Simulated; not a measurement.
Values are calculated unless marked as measured or tabulated.
Task: The mean radii <r> (bohr) of the occupied orbitals of an atom or ion are listed with their occupations. Code: a radial shooting solver on a logarithmic mesh with Libxc functionals. Model: Dirac Kohn-Sham, LDA (Slater exchange, Perdew-Wang correlation), spin-unpolarised, spherical densities, point nucleus.

orbital     occ.      <r>
1s1/2          2  0.01321
2s1/2          2  0.05465
2p1/2          2  0.04413
2p3/2          4  0.05465
3s1/2          2   0.1425
3p1/2          2   0.1337
3p3/2          4   0.1526
3d3/2          4   0.1314
3d5/2          6   0.1369
4s1/2          2   0.3091
4p1/2          2   0.3070
4p3/2          4   0.3443
4d3/2          4   0.3400
4d5/2          6   0.3510
4f5/2          6   0.3380
4f7/2          8   0.3434
5s1/2          2   0.6393
5p1/2          2   0.6634
5p3/2          4   0.7435
5d3/2          4   0.8279
5d5/2          6   0.8563
6s1/2          2    1.418
6p1/2          2    1.594
6p3/2          4    1.863
7s1/2          1    4.147
5f5/2    2.57143    1.423
6d3/2        0.4    3.586
5f7/2    3.42857    1.510
6d5/2        0.6    3.968

Name the element and its charge. Open shells, if any, are shared by 2j + 1.

Result: Z = 94, plutonium, charge 0: Pu in [Rn] 5f6 7s1 6d1. The 1s radius gives Z: for a bare nucleus <r> = (2 gamma + 1)/(2Z) with gamma = sqrt(1 - (Z/c)^2), 0.01306 bohr for Z = 94, and screening makes it slightly larger (0.01321 here). The occupations add up to 94, and the charge is Z minus that.

Timing: the calculation behind this took 0.36 s of wall time on one thread (processor not recorded).
